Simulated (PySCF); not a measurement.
Si(F)3(NCO) (CF₃NOSi), SMILES O=C=N[Si](F)(F)F. Atoms are numbered in the order given.

```xyz
7

O      0.0000     0.0000     3.3002
C      0.0000     0.0000     2.1344
N      0.0000     0.0000     0.9300
Si     0.0000     0.0000    -0.7458
F     -1.2923    -0.7461    -1.3066
F      0.0000     1.4922    -1.3066
F      1.2923    -0.7461    -1.3066
```

Coordinates come from a r2SCAN-D4/def2-SVP optimisation. The values are those of a single conformer.

Level of theory: PBE/def2-TZVP (PySCF).

ESP charges are fitted to the potential on shells at 1.4 to 2.0 van der Waals radii. Atomic charges (e):

```
atom    IAO  Mulliken  meta-Löwdin  ESP fit
----  -----  --------  -----------  -------
O1    -0.30     -0.14        -0.29    -0.32
C2     0.53      0.22         0.49     0.62
N3    -0.60     -0.13        -0.51    -0.52
Si4    1.85      0.79         1.68     0.98
F5    -0.49     -0.24        -0.46    -0.25
F6    -0.49     -0.24        -0.46    -0.25
F7    -0.49     -0.24        -0.46    -0.25
```

Question: Give the Mayer and Wiberg (Löwdin basis) orders of the bonds. (The exact figures need the calculation; the answer reports its results.)

Answer: 
| bond | Mayer | Wiberg |
|---|---|---|
| O1–C2 | 2.17 | 2.87 |
| C2–N3 | 2.01 | 2.41 |
| N3–Si4 | 1.16 | 1.34 |
| Si4–F5 | 1.22 | 1.76 |
| Si4–F6 | 1.22 | 1.76 |
| Si4–F7 | 1.22 | 1.76 |
